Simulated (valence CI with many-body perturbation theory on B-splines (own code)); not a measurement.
# Questions on Md87+

Level of theory: configuration interaction combined with many-body perturbation theory (CI+MBPT): four valence electrons over a frozen Dirac-Fock core [Ne], a basis of 11 s, 11 p, 9 d, 7 f, 5 g, 2 h, 1 i functions for each j, with the one-electron correlation potential Σ1 (screened to all orders), the two-electron term Σ2, the three-electron term Σ3, Breit, model QED; selected single and double excitations, second order for the rest (own B-spline code, finite nucleus).

The last digits are not significant, and no measured levels were compared; by estimate large intervals hold to a few tenths of a per cent, small ones and those within an open d or f shell to about a per cent.

Levels are named by their leading jj configuration (3d3/2^4 stands for four electrons in 3d with j = 3/2), which in mixed levels can hold well under half, so a name can repeat and another be missing.

Rates and lifetimes use the calculated energies. Strong lines usually hold to 10 to 20 %, long lifetimes can be off by a factor of two.

(1) What is the ground level?

(2) How well does LS coupling describe the low levels?

(3) Name the longest-lived excited levels whose lifetime is computed, and their main decay.

(4) Where does the other parity begin?

(5) What are the static dipole polarisabilities of the lowest levels?

## Answers

(1) (3s^2 3p1/2^2) J=0, composition 67 % 3s2 3p2 3P + 33 % 3s2 3p2 1S.

(2) Among the lowest 20 levels the leading LS term, summed over configurations, holds 58 % on average. For single configurations the figures are 53 % in LS and 91 % in jj coupling. Terms mix most in the J = 2 level at 2687.4 eV, where the leading one holds 26 %.

(3) (3s^2 3p1/2 3p3/2) J=2 at 1690.9 eV lives 471 ps, mostly by E2 to (3s^2 3p1/2^2) J=0.

(4) At (3s 3p1/2^2 3p3/2) J=2, 1967.0 eV.

(5) (3s^2 3p1/2^2) J=0 0.000317 bohr³, of which the core gives 1.02e-05.

The run behind this needed 3.5 min (wall time) on one thread of Arm Neoverse V1. The host was shared, so the time is rough.
